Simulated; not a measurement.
Species: Cf. Configuration: [Rn] 5f10 6d1 7s1 (not the ground configuration). Method: scalar-relativistic Kohn-Sham, LDA (Slater exchange, Perdew-Wang correlation), spin-polarised, spherical densities, finite nucleus; open shells are filled with parallel spins first (spin-orbit coupling, left out, can overturn this in heavy ions); Fermi nuclear charge, rms radius 5.84 fm (estimated from 0.836 A^(1/3) + 0.57 fm); computed with a radial shooting solver on a logarithmic mesh with Libxc functionals.

Radial electron density D(r) = 4 pi r^2 rho(r):

```
   r/bohr * D(r) (the largest magnitude, 195, reaches the edge; | marks zero)
0.0005125 |   *
0.0006063 |    *
0.0007172 |     *
0.0008483 |      *
 0.001012 |        *
 0.001197 |          *
 0.001416 |            *
 0.001675 |               *
 0.001981 |                  *
 0.002343 |                     *
 0.002772 |                         *
 0.003305 |                            *
  0.00391 |                                *
 0.004625 |                                   *
 0.005471 |                                      *
 0.006472 |                                       *
 0.007656 |                                        *
 0.009057 |                                       *
   0.0108 |                                      *
  0.01278 |                                    *
  0.01511 |                                   *
  0.01788 |                                   *
  0.02115 |                                      *
  0.02502 |                                            *
  0.02959 |                                                  *
  0.03529 |                                                      *
  0.04174 |                                                      *
  0.04938 |                                                  *
  0.05841 |                                             *
   0.0691 |                                           *
  0.08174 |                                              *
  0.09669 |                                                   *
   0.1153 |                                                     *
   0.1364 |                                              *
   0.1613 |                                     *
   0.1909 |                                 *
   0.2258 |                                    *
   0.2671 |                                       *
   0.3159 |                                  *
   0.3767 |                       *
   0.4457 |               *
   0.5272 |             *
   0.6236 |             *
   0.7377 |           *
   0.8727 |        *
    1.032 |      *
    1.231 |    *
    1.456 |   *
    1.723 | *
    2.038 |*
     2.41 |*
    2.851 *
    3.373 *
    4.022 *
    4.758 *
    5.628 *
    6.658 *
    7.876 *
    9.316 *
    11.02 *
    13.14 *
    15.55 *
```

D(r) has 4 maxima, at r = 0.00753, 0.0385, 0.109, 0.263 bohr, and minima at 0.0156, 0.0680, 0.189 bohr, inside which lie 1.82, 10.73, 30.16 electrons.

Run time: the calculation behind this took 0.4 s on one thread (processor not recorded).
